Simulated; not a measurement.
The numbers below are computed, except where a source is named.
All-electron atom: Fm29+ in [Xe] 4f14 5d3.

Code: a radial shooting solver on a logarithmic mesh with Libxc functionals. Model: scalar-relativistic Kohn-Sham, PBEsol, spin-polarised, spherical densities, finite nucleus; open shells are filled with parallel spins first (spin-orbit coupling, left out, can overturn this in heavy ions); Fermi nuclear charge, rms radius 5.89 fm (estimated from 0.836 A^(1/3) + 0.57 fm).

Energy parts (hartree):
| part | energy |
|---|---|
| total | -34337.3330 |
| kinetic | 42023.8480 |
| electron-nucleus | -86233.4960 |
| Hartree | 10380.9016 |
| exchange-correlation | -508.5867 |

Orbitals (lengths in bohr, moments of r in powers of bohr; r(90%) holds 90 % of the orbital's charge):
| orbital | occ. | eigenvalue (hartree) | <r> | r(90%) | <r^4> |
|---|---|---|---|---|---|
| 1s up | 1 | -5267.784 | 0.01200 | 0.0225 | 1.240e-07 |
| 1s down | 1 | -5267.783 | 0.01200 | 0.0225 | 1.240e-07 |
| 2s up | 1 | -1042.546 | 0.05033 | 0.0790 | 0.00001624 |
| 2s down | 1 | -1042.507 | 0.05033 | 0.0790 | 0.00001624 |
| 2p up | 3 | -844.2200 | 0.04811 | 0.0789 | 0.00001624 |
| 2p down | 3 | -844.1846 | 0.04811 | 0.0789 | 0.00001624 |
| 3s up | 1 | -292.2366 | 0.1301 | 0.191 | 0.0005694 |
| 3s down | 1 | -292.2171 | 0.1301 | 0.191 | 0.0005693 |
| 3p up | 3 | -238.1772 | 0.1363 | 0.204 | 0.0007275 |
| 3p down | 3 | -238.1564 | 0.1363 | 0.204 | 0.0007274 |
| 3d up | 5 | -197.2219 | 0.1245 | 0.192 | 0.0005678 |
| 3d down | 5 | -197.1907 | 0.1245 | 0.192 | 0.0005678 |
| 4s up | 1 | -99.13110 | 0.2781 | 0.397 | 0.01083 |
| 4s down | 1 | -99.09439 | 0.2781 | 0.397 | 0.01083 |
| 4p up | 3 | -81.40245 | 0.3027 | 0.436 | 0.01559 |
| 4p down | 3 | -81.36717 | 0.3026 | 0.436 | 0.01557 |
| 4d up | 5 | -65.72415 | 0.3115 | 0.458 | 0.01873 |
| 4d down | 5 | -65.68199 | 0.3113 | 0.458 | 0.01867 |
| 4f up | 7 | -49.97884 | 0.2987 | 0.456 | 0.01793 |
| 4f down | 7 | -49.93547 | 0.2984 | 0.455 | 0.01782 |
| 5s up | 1 | -43.52008 | 0.5416 | 0.756 | 0.1452 |
| 5s down | 1 | -43.34240 | 0.5406 | 0.755 | 0.1443 |
| 5p up | 3 | -37.26890 | 0.5961 | 0.834 | 0.2147 |
| 5p down | 3 | -37.06408 | 0.5954 | 0.834 | 0.2142 |
| 5d up | 3 | -31.20026 | 0.6449 | 0.912 | 0.3024 |
| 5d down | 0 | -30.98692 | 0.6447 | 0.912 | 0.3029 |

The highest occupied level is 5d up at -849.00 eV. Summed over all electrons, <r^2> = 8.156 bohr^2, which gives a Langevin (diamagnetic) susceptibility term of -6.46 x 10^-6 cm^3/mol. For comparison, the ionisation energy in NIST's Atomic Spectra Database is 871 eV (theoretical). In exact Kohn-Sham theory the highest level is minus the ionisation energy, but local and semilocal functionals leave it too shallow, through self-interaction and a potential that decays too fast; potentials with the right tail come closer. The electron density at the nucleus is 1.366e+07 e/bohr^3 (large components only). The density falls to 0.001 e/bohr^3 at r = 1.46 bohr. Spin moment in Bohr magnetons: 3. The spin density at the nucleus is -153.0 e/bohr^3 (1s -5.3, 2s -36.9, 3s 4.9, 4s 25.3, 5s -140.9).

The calculation behind this needed 0.28 s of wall time on one thread (processor not recorded).
